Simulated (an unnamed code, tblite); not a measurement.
Isomers of C10 (singlet), found by a short tight-binding search and relaxed with PBE-D4/def2-SVP in the unnamed code.

The xTB rows come from tblite. LC-ωPBE has ω = 0.4 bohr⁻¹. Correlated methods freeze 10 core orbitals.

Run but left out: HF/def2-SVP (A: restricted singlet, unstable towards broken spin symmetry).

A: The restricted singlet is unstable towards broken spin symmetry in Hartree–Fock (as tested in another run); at PBE-D4/def2-TZVP, BLYP-D4/def2-TZVP, r2SCAN-D4/def2-TZVP, PBE0-D4/def2-TZVP and others this wasn't settled. At CCSD(T)/def2-SVP T1 of the charge 0 singlet is large (up to 0.039), so the single-reference result is doubtful. At CCSD(T)/def2-SVP the restricted singlet (for correlated methods, its reference) is unstable: a solution with broken spin symmetry lies lower. B: The restricted singlet is unstable towards broken spin symmetry in Hartree–Fock (as tested in another run); at PBE-D4/def2-TZVP, BLYP-D4/def2-TZVP, r2SCAN-D4/def2-TZVP, PBE0-D4/def2-TZVP and others this wasn't settled. At CCSD(T)/def2-SVP T1 of the charge 0 singlet is large (up to 0.043), so the single-reference result is doubtful. At CCSD(T)/def2-SVP the restricted singlet (for correlated methods, its reference) is unstable: a solution with broken spin symmetry lies lower. C: The restricted singlet is unstable towards broken spin symmetry in Hartree–Fock (as tested in another run); at PBE-D4/def2-TZVP, BLYP-D4/def2-TZVP, r2SCAN-D4/def2-TZVP, PBE0-D4/def2-TZVP and others this wasn't settled. At CCSD(T)/def2-SVP T1 of the charge 0 singlet is large (up to 0.023), so the single-reference result is doubtful. At CCSD(T)/def2-SVP the restricted singlet (for correlated methods, its reference) is unstable: a solution with broken spin symmetry lies lower.

Other spin states weren't relaxed.

A:

```
atom    x (Å)    y (Å)    z (Å)
  C1  -1.6486   0.1620   0.3249
  C2  -1.0045   1.2139  -0.6149
  C3  -1.2129  -0.1215  -0.9735
  C4   0.6020  -1.3984  -1.1493
  C5   1.3261   0.5168   1.4952
  C6   1.6485  -1.3068  -0.3224
  C7   0.1883   1.1309   1.3906
  C8  -0.5516  -1.1466  -1.6643
  C9  -1.0233   1.4022   0.8626
 C10   1.6759  -0.4525   0.6513
```

B:

Cartesian coordinates in Å:
```
C 1.256 -1.703 -0.521
C -0.558 1.353 1.619
C 1.360 -1.296 0.715
C -1.043 0.525 -1.638
C -1.159 1.572 0.482
C 1.130 -0.570 1.776
C 0.326 0.446 1.937
C -0.354 -0.484 -2.100
C -1.473 1.404 -0.774
C 0.515 -1.248 -1.495
```

C:

```xyz
10

C     0.021    0.665    1.852
C     1.483    0.693    1.093
C     1.584    0.271   -0.150
C    -1.483   -0.693   -1.093
C    -1.041    0.221    1.214
C    -1.213   -1.094   -2.376
C     1.041   -0.221   -1.214
C     1.213    1.094    2.375
C    -1.584   -0.270    0.149
C    -0.021   -0.665   -1.852
```

Question: Estimate which lies lowest at each level, and how far above it the others are (kJ/mol).

Answer: 
```json
{"level": "GFN1-xTB", "A": "443.3", "B": "0.0", "C": "210.1"}
{"level": "GFN2-xTB", "A": "458.7", "B": "0.0", "C": "186.6"}
{"level": "PBE-D4/def2-TZVP", "A": "409.4", "B": "0.0", "C": "191.3"}
{"level": "BLYP-D4/def2-TZVP", "A": "446.9", "B": "0.0", "C": "223.1"}
{"level": "r2SCAN-D4/def2-TZVP", "A": "416.3", "B": "0.0", "C": "187.4"}
{"level": "PBE0-D4/def2-TZVP", "A": "401.2", "B": "0.0", "C": "190.1"}
{"level": "LC-ωPBE/def2-TZVP", "A": "363.3", "B": "0.0", "C": "196.8"}
{"level": "MP2/def2-SVP", "A": "417.9", "B": "0.0", "C": "91.8"}
{"level": "CCSD/def2-SVP", "A": "400.8", "B": "0.0", "C": "231.2"}
{"level": "CCSD(T)/def2-SVP", "A": "411.0", "B": "0.0", "C": "224.9"}
```
Point groups (tolerance 0.1 Å): A Cs, B D5h, C D2h. Lower isomers may exist.

Wall time of the runs with 10 atoms in the input: BLYP-D4/def2-TZVP single point in the unnamed code (3 runs), 3.9 to 4.3 s each on 4 threads; PBE-D4/def2-TZVP single point in the unnamed code (3 runs), 4.4 to 4.9 s each on 4 threads; LC-wPBE/def2-TZVP single point in the unnamed code (3 runs), 5.5 s each on 4 threads; r2SCAN-D4/def2-TZVP single point in the unnamed code (3 runs), 7 to 9 s each on 4 threads; PBE0-D4/def2-TZVP single point in the unnamed code (3 runs), 6 to 9 s each on 4 threads; CCSD(T)/def2-SVP single point in the unnamed code (3 runs), 35 to 39 s each on 4 threads. They ran on Arm Neoverse V2. The hosts were shared, so the times are rough. The unnamed code was a development build.
